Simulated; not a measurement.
Exchange energies: the exact (Fock) value of the Kohn-Sham orbitals and density-functional approximations, as 100 (|E| - |E exact|)/|E exact|, negative where the magnitude is too small. Species: He [He]; Au+ [Xe] 4f14 5d10. Calculated with a radial shooting solver on a logarithmic mesh with Libxc functionals: non-relativistic Kohn-Sham, exchange-only PBE, spin-polarised, spherical densities, point nucleus. Every spin shell is full or empty, so the densities are truly spherical. Functionals are evaluated on that one density, not self-consistently.

functional             He       Au+
exact (hartree)  -1.00853  -337.888
LDA                -13.57     -3.79
B88                 +0.44     +0.10
OPTX                +0.46     +1.91
SOGGA               -5.45     -1.78
EV93                +5.54     -0.48
Tao-Mo              +1.00     -0.81
TASK                +0.75     -1.81
MVS                 +0.82     +0.10

Timing: of two timed runs behind this, the shorter took 0.07 s of wall time and the longer 0.31 s, on one thread (processor not recorded).
